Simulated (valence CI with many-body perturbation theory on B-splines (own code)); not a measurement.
Results of a calculation; reference values are marked as such.
**Energy levels of Ds⁶⁺**

Level of theory: valence CI with perturbative core correlation (CI+MBPT): four valence electrons over a frozen Dirac-Fock core [Rn] 5f14, a basis of 7 s, 7 p, 8 d, 6 f, 4 g, 1 h functions for each j, with the one-electron correlation potential Σ1 (screened to all orders), the two-electron term Σ2, the three-electron term Σ3, Breit, model QED; selected single and double excitations, second order for the rest, scaled by the run's own slope (own B-spline code, finite nucleus).

No measured spectrum was set against this ion. As an estimate, terms of the open shell hold to 2 to 4 % of their energy, and close levels can change places; different configurations can be misplaced against each other by 1,000 to 8,000 cm⁻¹. The list stops below the first excitations out of the core. The start configuration was taken from a lighter ion of the sequence.

Levels 136 to 151 of 151, with energies above the lowest level, (6d3/2^4) J=0. "Leading %" is the weight of the configuration and term that name the level; weights of strongly mixed levels are sums over their largest components and can fall short. In the jj column 3d3/2^4 stands for four electrons in 3d with j = 3/2.

```
No.  Configuration  Term  J  E (cm⁻¹)  Leading %    Second component      g                   Leading jj
136      6d2.7s.7p   5F°  3    260660         14     12 % 6d3.7p 3F°  1.164   6d3/2^2 6d5/2 7p3/2 (46 %)
137      6d2.7s.7p   5G°  4    261380         20     16 % 6d3.7p 1G°  1.095   6d3/2^2 6d5/2 7p3/2 (53 %)
138         6d3.7p   3D°  2    262190         38     12 % 6d3.7p 3F°  1.183   6d3/2^2 6d5/2 7p3/2 (57 %)
139         6d3.7p   3H°  6    262440         44     24 % 6d3.7p 5G°  1.160   6d3/2^2 6d5/2 7p3/2 (90 %)
140         6d3.7p   3G°  4    262550         35     16 % 6d3.7p 3H°  1.086   6d3/2^2 6d5/2 7p3/2 (92 %)
141         6d3.7p   3D°  1    263030         31     10 % 6d3.7p 1P°  1.142         6d5/2^3 7p1/2 (33 %)
142         6d3.7p   3F°  3    263030         26     12 % 6d3.7p 5D°  1.141   6d3/2^2 6d5/2 7p3/2 (70 %)
143         6d3.7p   1H°  5    264430         33     18 % 6d3.7p 3H°  1.078   6d3/2^2 6d5/2 7p3/2 (93 %)
144      6d2.7s.7p   5D°  2    264520          8      7 % 6d3.7p 5D°  1.305  6d3/2 6d5/2 7s 7p1/2 (40 %)
145      6d2.7s.7p   5G°  4    264920         26     10 % 6d3.7p 1G°  1.140  6d3/2 6d5/2 7s 7p1/2 (46 %)
146         6d3.7p   3F°  2    265900         35     12 % 6d3.7p 3D°  1.029   6d3/2^2 6d5/2 7p3/2 (73 %)
147      6d2.7s.7p   3G°  3    266150         20     17 % 6d3.7p 3D°  1.021  6d3/2 6d5/2 7s 7p1/2 (29 %)
148         6d3.7p   3D°  1    266900         16  15 % 6d2.7s.7p 5D°  1.185   6d3/2^2 6d5/2 7p3/2 (52 %)
149         6d3.7p   3P°  2    268220         17     12 % 6d3.7p 3D°  1.179         6d5/2^3 7p1/2 (47 %)
150         6d3.7p   1F°  3    268370         27     20 % 6d3.7p 3F°  1.025   6d3/2^2 6d5/2 7p3/2 (54 %)
151      6d2.7s.7p   5P°  1    268490         26     13 % 6d3.7p 3D°  1.568  6d3/2 6d5/2 7s 7p1/2 (47 %)
```

Where two levels of one J and parity lie close, their mixing, g and order are uncertain.

Cost: the calculation behind this took 5.1 min of wall time on one thread of Arm Neoverse V1. The host was shared, so the time is rough.
